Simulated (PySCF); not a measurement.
# In(OCMe2)Cl3: computed shieldings and shifts

In(OCMe2)Cl3, C3H6Cl3InO, point group C1.

Bonds: In1-O2 2.247 Å, In1-Cl12 2.356 Å, In1-Cl13 2.353 Å, In1-Cl14 2.328 Å, O2-C3 1.232 Å, C3-C4 1.488 Å, C3-C5 1.489 Å. C4 carries H6, H7, H8; C5 carries H9, H10, H11.

GIAO calculations in PySCF on the PBE0-D3(BJ)/def2-SVP structure: isolated species, scalar relativity only through the core potential, equivalent atoms averaged; basis pcSseg-1 (def2-TZVP on In).

Q: Give the isotropic shieldings (ppm) with PBE0, wB97X-D.

A: 
| atoms | environment | PBE0 | wB97X-D |
| --- | --- | --- | --- |
| Cl12/Cl13/Cl14 | chlorine bonded to In | 955 | 971 |
| O2 | oxygen bonded to C, In | -203.7 | -197.4 |
| C3 | carbon bonded to 2 C, O | -51.8 | -53.9 |
| C4/C5 | carbon bonded to C, 3 H | 150.7 | 150.5 |
| H6/H7/H8/H9/H10/H11 | hydrogen on a carbon bonded to C | 28.48 | 28.61 |
| HOMO–LUMO gap (eV) | – | 6.32 | 10.09 |

Q: And the chemical shifts, against references computed in the same way?

A: 
```tsv
atoms	nucleus, reference	PBE0	wB97X-D
Cl12/Cl13/Cl14	35Cl, HCl	-11	-32
O2	17O, H2O	538.2	530.5
C3	13C, TMS	236.2	238.5
C4/C5	13C, TMS	33.7	34.1
H6/H7/H8/H9/H10/H11	1H, TMS	2.78	2.77
```

Q: Which part of the shielding of Cl12/Cl13/Cl14 depends on the functional?

A: Diamagnetic: PBE0 1149, wB97X-D 1149 ppm; paramagnetic: PBE0 -194, wB97X-D -178 ppm. The diamagnetic part, set mainly by inner electrons, hardly moves; the paramagnetic part goes with low-lying magnetically allowed excitations and carries the spread.

In is described by an effective core potential, so it has no shielding of its own here; spin–orbit effects on the atoms bonded to it, which can be large, are absent, and the values of these neighbours are rough. Unscaled 17O shifts of doubly bonded oxygen tend to come out too high, by tens of ppm or more. Experimental scales use liquid or dissolved standards, which lie at an offset from isolated H2O (liquid H2O: subtract about 36 ppm).

Wall-clock times with 14 atoms in the input: PBE0/pcSseg-1 In:def2-TZVP NMR shielding, 2.3 min; wB97X-D/pcSseg-1 In:def2-TZVP NMR shielding, 2.7 min. They ran on one thread of Intel Xeon at 2.5 GHz. The times give a sense of scale, and aren't a controlled comparison. The hosts were shared with other jobs.
